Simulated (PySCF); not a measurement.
**wB97M-V on Po²⁺ (polonium, charge +2)**

Configuration: [Xe] 4f14 5d10 6s1 6p3, high-spin 5S determinant (an excited configuration). Calculation: PySCF 2.14, in aug-cc-pVTZ-PP with one added diffuse shell each of d, f type with ECP60MDF (6s5p5d3f, 67 functions); a scalar-relativistic core potential.

```json
{
  "Total energy": "-236.4106 hartree",
  "One-electron energy": "-395.3242 hartree",
  "Hartree (Coulomb) energy": "176.6352 hartree",
  "Exchange-correlation energy": "-17.7215 hartree",
  "⟨S²⟩": "6.0029",
  "⟨L²⟩": "0.000",
  "Sum of ⟨r⟩": "28.39 bohr",
  "Sum of ⟨r²⟩": "47.10 bohr²"
}
```

| shell | electrons | mean orbital energy (eV) | rms radius, mean of both spins (bohr) |
| --- | --- | --- | --- |
| 5s α | 1 | -200.97 | 0.870 |
| 5s β | 1 | -200.44 | 0.870 |
| 5p α | 3 | -135.29 | 0.985 |
| 5p β | 3 | -134.84 | 0.985 |
| 5d α | 5 | -58.358 | 1.25 |
| 5d β | 5 | -57.499 | 1.25 |
| 6s α | 1 | -40.971 | 2.11 |
| 6p α | 3 | -26.742 | 2.56 |

Energies and moments cover only the electrons outside the core potential. Spin-orbit coupling, which splits the p, d and f shells strongly at this Z, is absent. Spin-orbit coupling is strong in this species (close to jj coupling), so the high-spin LS determinant is a model state, not a physical level.
